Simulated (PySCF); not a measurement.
Mapped SMILES: `[CH2:1]=[CH:2][O:3]/[CH:4]=[C:5]1/[CH2:6][SiH2:7][C:8]1=[CH2:9]`. Each H is labelled by its parent atom. Ha(C9) is cis to C5; Ha(C1) is cis to O3; Hb(C9) is trans to C5; Hb(C1) is trans to O3.

- PBE0/pcSseg-1 with gauge-including orbitals
- GFN2-xTB structure
- run in PySCF 2.14.0 with density-fitted response routines
- gas phase, rapidly exchanging positions averaged, non-relativistic, single conformer

Predict the 2D correlation tables (HSQC, COSY, HMBC).

## Answers



HSQC (one-bond C–H):
| δH | δC |
| --- | --- |
| 6.81 (Ha(C9)) | 136.7 (C9) |
| 6.60 (H(C2)) | 158.2 (C2) |
| 6.41 (H(C4)) | 146.8 (C4) |
| 5.91 (Hb(C9)) | 136.7 (C9) |
| 4.88 (Ha(C1)) | 96.4 (C1) |
| 4.46 (Hb(C1)) | 96.4 (C1) |
| 2.05 (H(C6)) | 12.2 (C6) |

COSY cross peaks (H two or three bonds apart, from the bond graph; peaks can be absent where the dihedral angle is near 90°):
| δH | δH |
| --- | --- |
| 6.81 (Ha(C9)) | 5.91 (Hb(C9)) |
| 6.60 (H(C2)) | 4.88 (Ha(C1)) |
| 6.60 (H(C2)) | 4.46 (Hb(C1)) |
| 4.88 (Ha(C1)) | 4.46 (Hb(C1)) |
| 4.81 (H(Si7)) | 2.05 (H(C6)) |

HMBC (two and three bonds, from the bond graph):
| δH | δC |
| --- | --- |
| 6.81 (Ha(C9)) | 149.6 (C8), 125.9 (C5) |
| 6.60 (H(C2)) | 146.8 (C4), 96.4 (C1) |
| 6.41 (H(C4)) | 158.2 (C2), 149.6 (C8), 125.9 (C5), 12.2 (C6) |
| 5.91 (Hb(C9)) | 149.6 (C8), 125.9 (C5) |
| 4.88 (Ha(C1)) | 158.2 (C2) |
| 4.81 (H(Si7)) | 149.6 (C8), 136.7 (C9), 125.9 (C5), 12.2 (C6) |
| 4.46 (Hb(C1)) | 158.2 (C2) |
| 2.05 (H(C6)) | 149.6 (C8), 146.8 (C4), 125.9 (C5) |

Shifts are taken against calculated references (same method and geometry level): ¹H (31.72 ppm) and ¹³C (186.93 ppm) vs TMS.

Short H···H contacts in this conformer between protons four or more bonds apart (candidates for NOE cross peaks, intensity ∝ r⁻⁶): H(C2)···H(C4) 2.15 Å.

Shifts are as computed. Against solution values, carbons near 30 ppm lie about +3 ppm off and those near 130 ppm about +5 ppm. Of 1309 compounds with measured shifts, 239 miss one by over three times the rms of a fit or turn the order of signals round; such compounds aren't used in these exercises.

The PBE0/pcSseg-1 NMR shielding run behind this (19 atoms in its input) needed 81 s of wall time on one thread of Arm Neoverse N1, with a peak memory of 0.93 GiB. The host was shared with other jobs, which can slow a run.
